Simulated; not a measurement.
A geometry optimisation was started from the structure below. C2H9NSi (intended: SMILES C[C@H](N)[SiH3]), torsions set: H5-C1-C2-Si4 = 0 deg, Si4-C2-N3-H9 = 120 deg, N3-C2-Si4-H11 = 120 deg.

```xyz
13

C     -0.5256    -1.3341    -0.1070
C      0.3704    -0.2102     0.4141
N     -0.2630     0.4546     1.5514
Si     0.6872     1.0398    -0.9539
H     -0.7883    -1.1620    -1.1730
H     -1.4625    -1.3787     0.4879
H     -0.0100    -2.3138    -0.0122
H      1.3481    -0.6400     0.7266
H     -1.1922     0.0038     1.7188
H     -0.4717     1.4431     1.2798
H      2.1286     1.1014    -1.2382
H     -0.0350     0.6312    -2.1677
H      0.2140     2.3649    -0.5267
```
Charge 0, spin multiplicity 1.

Calculation: PBE0/def2-TZVP, restricted.

After 23 energy evaluations the energy has fallen by 54.4 kJ/mol and the intended bonds are there. The end point (C1): minimum. The set torsions now read -61, -175, -175°.

Final geometry:
```xyz
13

C     -0.3331    -1.4033    -0.0440
C      0.1996    -0.0615     0.4510
N     -0.7526     0.7365     1.2189
Si     0.8538     1.0422    -0.9409
H     -1.1677    -1.2647    -0.7386
H     -0.6984    -2.0068     0.7939
H      0.4373    -1.9821    -0.5615
H      1.0605    -0.2481     1.1058
H     -1.0740     0.2288     2.0362
H     -1.5737     0.9438     0.6620
H      1.7439     0.2695    -1.8520
H     -0.3022     1.5464    -1.7368
H      1.6067     2.1993    -0.3941
```

Bonds are judged by distance (1.2 times the sum of covalent radii, 1.32 for bridging hydrogen, 1.5 where pieces are held stiffly; atoms across a flat four-ring of two O, N, S or halogen bridges, and doubly bridged s-block atoms, are not joined).

The first relaxation and Hessian took about 9 core-minutes (a rough figure).
